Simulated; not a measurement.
Question: Spin polarisation of the 5f10 shell in Cf. Start: [Rn] 5f(up 5, down 5) 7s2; electrons of 5f are moved from spin down to spin up, other shells keep equal spins. Calculated with a radial shooting solver on a logarithmic mesh with Libxc functionals: scalar-relativistic Kohn-Sham, r2SCAN, spin-polarised, spherical densities, finite nucleus; meta-GGA in the generalised Kohn-Sham scheme; Fermi nuclear charge, rms radius of each element as measured or else 0.836 A^(1/3) + 0.57 fm. Estimate the energy gained and the exchange splitting at a moment of 4 Bohr magnetons.

Answer: At moment 4 the spin-polarisation energy is -3.012 eV and the 5f exchange splitting 3.013 eV, that is 0.753 eV per Bohr magneton; E = -I m^2/4 would give I = 0.753 eV.

Of two timed runs behind this, the shorter needed 0.43 s of wall time and the longer 0.69 s, on one thread (processor not recorded).
